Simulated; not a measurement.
cis-WO2(acac)2 (C₁₀H₁₄O₆W). The state is a triplet with charge 0. Geometry PBE-D4/def2-SVP, that of the neutral singlet.

Cartesian coordinates in Å:
```
W 0.042 0.855 -1.749
O 1.019 2.194 -2.248
O -0.893 0.440 -3.146
O 0.874 0.982 0.324
C 0.405 1.476 1.396
C 1.264 1.353 2.631
C -0.858 2.132 1.468
C -1.696 2.313 0.365
C -3.004 3.043 0.481
O -1.438 1.882 -0.836
H 0.771 1.737 3.543
H 1.544 0.290 2.775
H 2.210 1.909 2.466
H -1.187 2.534 2.436
H -3.199 3.404 1.507
H -3.827 2.371 0.159
H -3.006 3.901 -0.222
O 1.505 -0.524 -1.942
C 1.723 -1.741 -1.536
C 3.038 -2.307 -1.993
C 0.841 -2.484 -0.748
C -0.429 -1.999 -0.320
C -1.336 -2.881 0.503
O -0.865 -0.841 -0.604
H 3.199 -3.342 -1.642
H 3.081 -2.280 -3.102
H 3.861 -1.657 -1.630
H 1.139 -3.501 -0.460
H -0.869 -3.843 0.783
H -2.262 -3.081 -0.075
H -1.646 -2.334 1.416
```

In the def2 sets W takes a core potential; there is no spin–orbit coupling. Single mean-field runs in def2-TZVP are fitted with def2-universal-jkfit. At PBE0-D4/def2-TZVP a singlet of charge 0 lies 3.02 eV below the triplet at the same geometry.

Q: Estimate the α-spin orbital energies around the gap (eV) with PBE-D4/def2-TZVP, r2SCAN-D4/def2-TZVP, PBE0-D4/def2-TZVP.

A: 
| orbital | PBE-D4/def2-TZVP | r2SCAN-D4/def2-TZVP | PBE0-D4/def2-TZVP |
| --- | --- | --- | --- |
| HOMO−5 | -7.02 | -7.47 | -8.63 |
| HOMO−4 | -6.71 | -7.02 | -8.28 |
| HOMO−3 | -6.58 | -6.82 | -8.05 |
| HOMO−2 | -6.51 | -6.68 | -7.76 |
| HOMO−1 | -6.20 | -6.34 | -7.23 |
| HOMO | -3.19 | -3.49 | -4.26 |
| LUMO | -2.97 | -2.80 | -2.07 |
| LUMO+1 | -1.92 | -1.80 | -1.04 |
| LUMO+2 | -1.75 | -1.56 | -0.77 |
| LUMO+3 | -1.07 | -0.88 | -0.12 |
| LUMO+4 | -0.15 | -0.09 | 0.56 |
| LUMO+5 | 0.00 | 0.44 | 0.64 |
| β HOMO | -6.16 | -6.31 | -7.22 |
| β LUMO | -5.86 | -5.70 | -5.03 |

Wall-clock times with 31 atoms in the input: r2SCAN-D4/def2-TZVP single point, 15 s; PBE-D4/def2-TZVP single point, 19 s; PBE0-D4/def2-TZVP single point, 19 s. They ran on one NVIDIA H100 GPU, with 2 threads of AMD EPYC 7R13. Launch command: `dft run in.yaml --threads 2 --pin off --events-out ev --progress --plain --max-ram 32768MiB --backend cuda --devices 0, --max-vram 18GiB`. This isn't a like-for-like benchmark. The hosts and some GPUs were shared, so the times are rough. The program was a development build.
